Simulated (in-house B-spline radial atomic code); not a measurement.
Inner levels of radium as electrons are removed. A shift is the extra binding of the orbital against the neutral atom ([Rn] 7s2). The density at the nucleus is averaged over the nuclear charge. Computed with an all-electron radial atomic-structure program (B-spline basis): Dirac-Hartree-Fock, average of the configuration, finite nuclei.

```json
{"ion": "Ra68+", "configuration": "[Ar] 3d2", "shift of 1s1/2 (eV)": "5430.93", "shift of 2p3/2 (eV)": "5264.6", "shift of 2p1/2 (eV)": "5308.88", "radius of 1s1/2 (bohr)": "0.014563", "radius of 2p3/2 (bohr)": "0.058275", "radius of 2p1/2 (bohr)": "0.048871", "Σ<r²> (bohr²)": "0.28072", "change of density at nucleus (bohr⁻³)": "-20768"}
{"ion": "Ra69+", "configuration": "[Ar] 3d1", "shift of 1s1/2 (eV)": "5657.16", "shift of 2p3/2 (eV)": "5480.31", "shift of 2p1/2 (eV)": "5528.23", "radius of 1s1/2 (bohr)": "0.014563", "radius of 2p3/2 (bohr)": "0.058216", "radius of 2p1/2 (bohr)": "0.048834", "Σ<r²> (bohr²)": "0.25769", "change of density at nucleus (bohr⁻³)": "-18747.8"}
{"ion": "Ra70+", "configuration": "[Ne] 3s2 3p6", "shift of 1s1/2 (eV)": "5885.87", "shift of 2p3/2 (eV)": "5698.12", "shift of 2p1/2 (eV)": "5749.79", "radius of 1s1/2 (bohr)": "0.014563", "radius of 2p3/2 (bohr)": "0.058155", "radius of 2p1/2 (bohr)": "0.048797", "Σ<r²> (bohr²)": "0.2352", "change of density at nucleus (bohr⁻³)": "-16696.2"}
{"ion": "Ra71+", "configuration": "[Ne] 3s2 3p5", "shift of 1s1/2 (eV)": "6131.14", "shift of 2p3/2 (eV)": "5904.63", "shift of 2p1/2 (eV)": "5962.66", "radius of 1s1/2 (bohr)": "0.014561", "radius of 2p3/2 (bohr)": "0.058146", "radius of 2p1/2 (bohr)": "0.04879", "Σ<r²> (bohr²)": "0.20823", "change of density at nucleus (bohr⁻³)": "-16665.3"}
{"ion": "Ra72+", "configuration": "[Ne] 3s2 3p4", "shift of 1s1/2 (eV)": "6378.54", "shift of 2p3/2 (eV)": "6112.66", "shift of 2p1/2 (eV)": "6177.15", "radius of 1s1/2 (bohr)": "0.014559", "radius of 2p3/2 (bohr)": "0.058084", "radius of 2p1/2 (bohr)": "0.048746", "Σ<r²> (bohr²)": "0.18169", "change of density at nucleus (bohr⁻³)": "-16651.4"}
{"ion": "Ra73+", "configuration": "[Ne] 3s2 3p3", "shift of 1s1/2 (eV)": "6628.07", "shift of 2p3/2 (eV)": "6322.19", "shift of 2p1/2 (eV)": "6393.25", "radius of 1s1/2 (bohr)": "0.014557", "radius of 2p3/2 (bohr)": "0.058022", "radius of 2p1/2 (bohr)": "0.048702", "Σ<r²> (bohr²)": "0.15558", "change of density at nucleus (bohr⁻³)": "-16655.5"}
{"ion": "Ra74+", "configuration": "[Ne] 3s2 3p2", "shift of 1s1/2 (eV)": "6879.72", "shift of 2p3/2 (eV)": "6533.21", "shift of 2p1/2 (eV)": "6610.95", "radius of 1s1/2 (bohr)": "0.014556", "radius of 2p3/2 (bohr)": "0.057959", "radius of 2p1/2 (bohr)": "0.048658", "Σ<r²> (bohr²)": "0.1299", "change of density at nucleus (bohr⁻³)": "-16677.6"}
{"ion": "Ra75+", "configuration": "[Ne] 3s2 3p1", "shift of 1s1/2 (eV)": "7133.51", "shift of 2p3/2 (eV)": "6745.72", "shift of 2p1/2 (eV)": "6830.25", "radius of 1s1/2 (bohr)": "0.014554", "radius of 2p3/2 (bohr)": "0.057896", "radius of 2p1/2 (bohr)": "0.048612", "Σ<r²> (bohr²)": "0.10463", "change of density at nucleus (bohr⁻³)": "-16718.9"}
```

Run times: 9 timed runs behind this needed 0.34 to 3.2 s of wall time each (median 0.44 s), on one thread (processor not recorded).
